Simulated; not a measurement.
The numbers below are computed, except where a source is named.
Ionisation ladder of einsteinium, from Es XVI to Es XXII. Each ion is in the ground configuration listed by NIST, and IE = E(next ion) - E(this ion). Code: a radial shooting solver on a logarithmic mesh with Libxc functionals. Model: scalar-relativistic Kohn-Sham, LDA (Slater exchange, Perdew-Wang correlation), spin-polarised, spherical densities, point nucleus; open shells are filled with parallel spins first (spin-orbit coupling, left out, can overturn this in heavy ions).

species        configuration  E (hartree)  IE, Delta-SCF (eV)  IE, NIST (eV)    kind  error (eV)
Es XVI              [Hg] 5f4  -33749.3481              279.48            294  theory       -14.5
Es XVII             [Hg] 5f3  -33739.0776              304.88            317  theory       -12.1
Es XVIII            [Hg] 5f2  -33727.8735              330.87            342  theory       -11.1
Es XIX              [Hg] 5f1  -33715.7141              357.44            367  theory        -9.6
Es XX                   [Hg]  -33702.5784              405.87            398  theory        +7.9
Es XXI    [Xe] 4f14 5d10 6s1  -33687.6628              428.44            421  theory        +7.4
Es XXII       [Xe] 4f14 5d10  -33671.9179              583.12            576  theory        +7.1

Reference values: NIST Atomic Spectra Database (exp. = measured, semi-emp. = semi-empirical, theory = theoretical value adopted there). The ionisation energy per charge of the ion left behind rises most, in proportion, at Es XXII ([Xe] 4f14 5d10), from 20.402 to 26.505 eV. Open shells are spherical and high-spin; term and fine-structure splittings are not resolved. Spin-orbit splitting is averaged out at the scalar-relativistic level.

Time and hardware: 8 timed runs behind this took 0.31 to 3.7 s of wall time each (median 0.33 s), on one thread (processor not recorded).
